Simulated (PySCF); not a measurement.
# A small calculation by hand: chemical shift, span and skew from a shielding tensor

B(F)(Me)2(OH2) (C2H8BFO), SMILES FB(C)C.O (of its parts, which are bonded in the computed structure), neutral, multiplicity 1. Atoms are numbered in the order given.

```xyz
13

B      0.1295     0.2504     0.0000
F      1.4480    -0.1702     0.0000
C     -0.3994     0.8240     1.3843
H     -0.0664     0.2315     2.2552
H      0.0106     1.8400     1.5249
H     -1.4970     0.9116     1.4216
C     -0.3994     0.8240    -1.3843
H     -0.0664     0.2315    -2.2552
H     -1.4970     0.9116    -1.4216
H      0.0106     1.8400    -1.5249
O     -0.6568    -1.4691     0.0000
H     -0.2635    -1.9106    -0.7696
H     -0.2635    -1.9106     0.7696
```
Charge 0, spin multiplicity 1.

Geometry optimised at B3LYP-D3(BJ)/def2-SVP. The structure was generated by enumeration; whether it is a known compound was not checked.

GIAO shieldings from PySCF with PBE0/pcSseg-1, non-relativistic, no solvent. The symmetric part of the tensor of F2 has the principal values 181.5, 253.7, 443.1 ppm. The same nucleus in CFCl3 has σ = 167.2 ppm at this level (PySCF, at its B3LYP-D3(BJ)/def2-TZVP geometry).

Task: Work out the isotropic shielding, the ¹⁹F shift against CFCl3, the span and the skew.

Result: 
σ(iso) = (σ11 + σ22 + σ33)/3 = 292.8 ppm. δ = σ(ref) − σ(iso) = 167.2 − (292.8) = -125.6 ppm.
Span Ω = σ33 − σ11 = 261.6 ppm. Skew κ = 3(σ(iso) − σ22)/Ω = 0.45. Tumbling in solution averages the tensor to δ; in a static solid the shielding alone would spread this spin-1/2 line over Ω.
